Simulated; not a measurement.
The polonium ion Po4+, 80 electrons, occupied as [Hg].

All-electron calculation, scalar-relativistic Kohn-Sham, PBEsol, spin-polarised, spherical densities, point nucleus. Program: a radial shooting solver on a logarithmic mesh with Libxc functionals.

Energy parts (eV):
part                       energy
total                  -603649.78
kinetic                 687475.42
electron-nucleus      -1507985.38
Hartree                 227630.54
exchange-correlation    -10770.36

Orbitals (lengths in bohr, moments of r in powers of bohr):
\begin{tabular}{lrrr}
orbital & occ. & eigenvalue (eV) & <r> \\ \hline
1s & 2 & -93300.47 & 0.01553 \\
2s & 2 & -16872.93 & 0.06537 \\
2p & 6 & -14396.08 & 0.05968 \\
3s & 2 & -4125.997 & 0.1687 \\
3p & 6 & -3421.148 & 0.1711 \\
3d & 10 & -2725.075 & 0.1551 \\
4s & 2 & -990.6888 & 0.3701 \\
4p & 6 & -759.8494 & 0.3955 \\
4d & 10 & -499.7614 & 0.4144 \\
4f & 14 & -214.1798 & 0.4289 \\
5s & 2 & -212.6924 & 0.8085 \\
5p & 6 & -146.8463 & 0.9193 \\
5d & 10 & -73.5020 & 1.156 \\
6s & 2 & -53.9476 & 1.878 \\
\end{tabular}

The highest occupied level is 6s at -53.948 eV. Summed over all electrons, <r^2> = 37.33 bohr^2, which gives a Langevin (diamagnetic) susceptibility term of -29.6 x 10^-6 cm^3/mol. The density falls to 0.001 e/bohr^3 at r = 3.27 bohr.

The calculation behind this took 0.31 s of wall time on one thread (processor not recorded).
